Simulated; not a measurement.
Values are calculated unless marked as measured or tabulated.
All-electron atom: Te4+ in [Kr] 4d9 5s2 5d1 (not the ground configuration).

Level of theory: Dirac Kohn-Sham, revPBE, spin-unpolarised, spherical densities, point nucleus; open shells fill j = l - 1/2 first (a radial shooting solver on a logarithmic mesh with Libxc functionals).

Energy parts (eV):
part                       energy
total                 -184804.934
kinetic                195466.846
electron-nucleus      -446360.841
Hartree                 70835.161
exchange-correlation    -4746.101

Orbitals (lengths in bohr, moments of r in powers of bohr; <r^-3> diverges for s and p1/2; r(max) is where P^2 peaks):
orbital,occ.,eigenvalue (eV),<r^-3>,r(max),small-component weight
1s1/2,2,-31664.95,-,0.01793,3.66e-02
2s1/2,2,-4902.260,-,0.1015,7.80e-03
2p1/2,2,-4596.123,-,0.07795,7.83e-03
2p3/2,4,-4321.642,4906,0.08265,7.45e-03
3s1/2,2,-1020.405,-,0.2927,2.30e-03
3p1/2,2,-894.6452,-,0.2792,2.24e-03
3p3/2,4,-843.4463,934.4,0.2897,2.13e-03
3d3/2,4,-621.9215,148.7,0.2361,2.02e-03
3d5/2,6,-611.2116,137.9,0.2391,1.98e-03
4s1/2,2,-218.3365,-,0.6998,6.51e-04
4p1/2,2,-174.8543,-,0.7195,5.91e-04
4p3/2,4,-164.9552,181.1,0.7433,5.60e-04
4d3/2,4,-95.0280,22.11,0.7976,4.28e-04
4d5/2,5,-93.4678,20.36,0.8058,4.20e-04
5s1/2,2,-57.7240,-,1.658,1.44e-04
5d3/2,1,-28.6963,2.835,2.404,7.32e-05
5d5/2,0,-28.4963,2.638,2.423,7.25e-05

The highest occupied level is 5d3/2 at -28.696 eV. Summed over all electrons, <r^2> = 32.49 bohr^2, which gives a Langevin (diamagnetic) susceptibility term of -25.7 x 10^-6 cm^3/mol.

The calculation behind this needed 0.16 s (wall time) on one thread (processor not recorded).
